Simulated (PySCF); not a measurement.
# Yb(NCS)2 at several levels of theory

Computed with PySCF 2.14.0 (density fitting, no spin-orbit coupling) at the geometry relaxed with PBE0:

```xyz
7
Yb(NCS)2 (singlet in the valence; each metal's 4f electrons, 14 of them, lie in its core potential, out of spins and levels)
Yb    0.0000    0.0000    0.4241
N     2.2905    0.0000    0.5640
C     3.4864    0.0000    0.6522
S     5.0739    0.0000    0.7688
N    -2.2905    0.0000    0.5640
C    -3.4864    0.0000    0.6522
S    -5.0739    0.0000    0.7688
```

| level | basis | state | HOMO (eV) | gap (eV) | charge on Yb1 (e) | population of f-type functions on Yb1 (polarisation alone where 4f lies in the core) | dipole about the centre of mass (D) | largest force component (eV/Å) |
| --- | --- | --- | --- | --- | --- | --- | --- | --- |
| PBE0 | Yb lcecp-0-SVP with ECP60, N def2-SVP, C def2-SVP, S def2-SVP | singlet | – | – | 1.10 | 0.01 | 1.26 | 0.01 |
| HF | the same | singlet | – | – | 1.34 | 0.01 | 1.38 | 3.36 |
| PBE0 | Yb lcecp-0-TZVP with ECP60, N def2-TZVP, C def2-TZVP, S def2-TZVP | singlet | – | – | 1.41 | 0.02 | 1.28 | 0.86 |

In the lcecp rows the 4f levels are missing from HOMO and gap, and the state counts the valence alone.

Charges are Mulliken's, which hang on the basis. The relaxation used the grid (50, 194), these runs (75, 302) or, all-electron (x2c bases, spin-free X2C Hamiltonian), (99, 590).

What does BLYP with Yb lcecp-0-SVP with ECP60, N def2-SVP, C def2-SVP, S def2-SVP give here?

state singlet, charge on Yb1 (e) 0.92, population of f-type functions on Yb1 (polarisation alone where 4f lies in the core) 0.01, dipole about the centre of mass (D) 1.18, largest force component (eV/Å) 1.49. Time: 7.8 s on 2 threads of Arm Neoverse V1, with other jobs on the host, from an already converged density.

An lcecp potential fixes the number of 4f electrons, so in runs with it no electron can move into or out of that shell.
